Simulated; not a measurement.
C2H7MoNOS2 (`C[N](C)[Mo]([OH])(=[S])=[S]`). The species carries charge 0 and has multiplicity 1. Mo takes the def2 core potential.

```xyz
14

C     0.988   -0.979    0.785
N     0.258   -0.186   -0.188
C     1.047    0.075   -1.377
Mo   -1.519    0.428    0.122
O    -1.432    2.028    1.105
S    -2.564   -1.046    1.210
S    -2.436    0.784   -1.742
H     1.900   -0.452    1.092
H     0.382   -1.171    1.669
H     1.277   -1.941    0.346
H     1.352   -0.872   -1.839
H     0.479    0.653   -2.100
H     1.954    0.632   -1.112
H    -1.685    2.047    2.031
```

What are the harmonic wavenumbers in cm⁻¹ at PBE0-D4/def2-TZVP (finite differences of forces, unscaled)? (Best estimate.)

The program gave: 25, 103, 130, 151, 163, 181, 192, 196, 210, 266, 344, 367, 558, 581, 617, 646, 718, 1005, 1069, 1091, 1141, 1189, 1292, 1428, 1456, 1471, 1476, 1486, 1498, 3009, 3014, 3066, 3069, 3161, 3174, 3893.

Is this a minimum?

Yes, all 36 modes are real.

Give the ideal-gas thermochemistry at 298.15 K and 1 bar (rigid rotor, harmonic oscillator; point group C1, symmetry number 1).

Zero-point energy 259.8 kJ/mol; H(298) − E = 290.6 kJ/mol; entropy 438.2 J/(mol·K), of which translation 176.2, rotation 124.3, vibration 137.7; G(298) − E = 159.9 kJ/mol. Modes under 100 cm⁻¹ are hindered rotations or soft bends, so the harmonic entropy is rough.

And at 400, 500, 600, 800 and 1000 K?


```tsv
T (K)	H − E (kJ/mol)	S (J/mol/K)	G − E (kJ/mol)
400	307.5	486.9	112.7
500	326.3	528.9	61.9
600	347.0	566.5	7.1
800	392.6	631.9	-112.9
1000	442.6	687.6	-245.0
```

Rotational constants (cm⁻¹)?

0.04748, 0.04009, 0.03048.

Wall-clock times of runs on this molecule (14 atoms): PBE0-D4/def2-TZVP relaxation, 3.7 min; PBE0-D4/def2-TZVP vibrational analysis, 4 min. They ran on one NVIDIA H100 GPU, with 3 threads (processor not recorded). Some GPUs were shared with other jobs. The program was a development build.
